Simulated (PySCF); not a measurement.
# A survey of 31P NMR shifts

[PySCF 2.14.0 with density-fitted response routines: geometry: GFN2-xTB; shieldings: GIAO PBE0/pcSseg-1; no relativistic terms; rapidly exchanging positions averaged; one conformer; isolated molecule]

Shieldings were converted by a linear fit to measured shifts: 31P: δ = 270.09 − 0.828σ (rms 18.1 ppm, 64 shifts vs H3PO4, solution or neat liquid). A few per cent of atoms miss by over 2 rms, more outside the fitted compound classes.

Problem. Give the 31P shifts of `C[C@@H]1CCCC[P@H]1=S`, `CP1(=O)CCPCC1`, `CC[P@]1(=S)C[C@H](C)C1`, `C=C(C)[P@@](C)(=O)CP`, `C/C=C/[P@@H](=O)CPC`.

Solution. 
```
                                                    compound                                            environment  δ (ppm)
                                        C[C@@H]1CCCC[P@H]1=S   phosphorus bonded to 2 C, S, H, in a 6-membered ring     16.9
    [CH3:1][P:2]1(=[O:3])[CH2:4][CH2:5][PH:6][CH2:7][CH2:8]1  P2: phosphorus bonded to 3 C, O, in a 6-membered ring     12.3
    [CH3:1][P:2]1(=[O:3])[CH2:4][CH2:5][PH:6][CH2:7][CH2:8]1  P6: phosphorus bonded to 2 C, H, in a 6-membered ring    -84.0
                                      CC[P@]1(=S)C[C@H](C)C1      phosphorus bonded to 3 C, S, in a 4-membered ring     34.0
[CH2:1]=[C:2]([CH3:3])[P@@:4]([CH3:5])(=[O:6])[CH2:7][PH2:8]                        P4: phosphorus bonded to 3 C, O     14.4
[CH2:1]=[C:2]([CH3:3])[P@@:4]([CH3:5])(=[O:6])[CH2:7][PH2:8]                        P8: phosphorus bonded to C, 2 H   -175.4
  [CH3:1]/[CH:2]=[CH:3]/[P@@H:4](=[O:5])[CH2:6][PH:7][CH3:8]                     P4: phosphorus bonded to 2 C, O, H      1.9
  [CH3:1]/[CH:2]=[CH:3]/[P@@H:4](=[O:5])[CH2:6][PH:7][CH3:8]                        P7: phosphorus bonded to 2 C, H    -85.8
```

Cost: 5 timed runs behind this (PBE0/pcSseg-1 NMR shielding; inputs of 20 to 21 atoms) took 40 s to 1.9 min of wall time each (median 60 s), on one thread of various AMD EPYC, Arm Neoverse and Intel Xeon processors (where recorded). Some hosts were shared with other jobs, which can slow a run.
